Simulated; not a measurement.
Harmonic frequencies (cm⁻¹) at PBE0-D4/def2-TZVP from the program: 218, 242, 299, 376, 404, 484, 537, 596, 672, 740, 808, 940, 956, 1067, 1117, 1166, 1269, 1335, 1452, 1641, 3218, 3249, 3814, 3840.

Each molecule was computed in one conformer, which needn't be the lowest.

(1) Which molecule is it?
A. `[SiH3][Ga]1[O][SiH2][S]1`
B. `O=S1(=O)C=CC1`
C. `C#CS(C)(=O)=O`
D. `OC1(O)C=CS1`

## Answers

(1) D.

Wall times of runs on species here: PBE0-D4/def2-TZVP vibrational analysis (4 runs), 1.8 to 2.8 min each. They ran on 2 to 4 threads of AMD EPYC 7R13 or Arm Neoverse V2 (where recorded), plus one NVIDIA H100 GPU for one of the runs. Some shared hosts and GPUs; development build.
